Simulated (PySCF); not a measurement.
C5H5B.
Geometry (PBE0-D3(BJ)/def2-SVP, Å), atoms numbered from 1 in this order:
```
atom  x, y, z in Å
B1    -2.796    0.599    2.496
C2    -1.660    0.359    1.550
C3    -0.727    0.158    0.771
C4     0.305   -0.062   -0.091
C5     1.230   -0.258   -0.863
C6     2.323   -0.494   -1.781
H7    -2.980    1.701    2.957
H8    -3.531   -0.311    2.799
H9     2.850   -1.429   -1.533
H10    1.944   -0.588   -2.812
H11    3.052    0.331   -1.760
```

The closed-shell ground state was solved at several levels (PySCF, density fitting, gas phase, non-relativistic).

```json
{"level": "PBE0/pcSseg-1", "basis functions": "127", "HOMO (eV)": "-7.07", "LUMO (eV)": "-2.57", "gap (eV)": "4.50", "dipole (D)": "3.14"}
{"level": "B3LYP/def2-SVPD", "basis functions": "160", "HOMO (eV)": "-6.84", "LUMO (eV)": "-2.72", "gap (eV)": "4.12", "dipole (D)": "3.17"}
{"level": "B3LYP/pcJ-1", "basis functions": "212", "HOMO (eV)": "-6.86", "LUMO (eV)": "-2.73", "gap (eV)": "4.13", "dipole (D)": "3.19"}
```

(1) What might KT3/pcSseg-2 (286 basis functions) give for the same quantities?

(2) Over all these levels, which gives the widest orbital gap and which the narrowest?

(3) How far do the dipole and the HOMO energy spread over the levels?

Answers

(1) HOMO -6.01 eV, LUMO -3.31 eV, gap 2.70 eV, dipole 3.34 D.

(2) PBE0/pcSseg-1 (global hybrid, 25 % exact exchange) has the widest, 4.50 eV, and KT3/pcSseg-2 (GGA) the narrowest, 2.70 eV. Functional and basis both differ between the two, so the spread mixes both effects.

(3) The dipole runs from 3.14 to 3.34 D (mean 3.21 D) and the HOMO from -7.07 to -6.01 eV.

Wall times with 11 atoms in the input: TDDFT B3LYP/def2-SVPD, 12 s; PBE0/pcSseg-1 NMR shielding, 14 s; B3LYP/pcJ-1 indirect spin-spin coupling, 25 s; KT3/pcSseg-2 NMR shielding, 39 s. They ran on one thread of AMD EPYC 7B13 or Arm Neoverse V2. The times give a sense of scale, and aren't a controlled comparison. The hosts were shared with other jobs, which can slow a run.
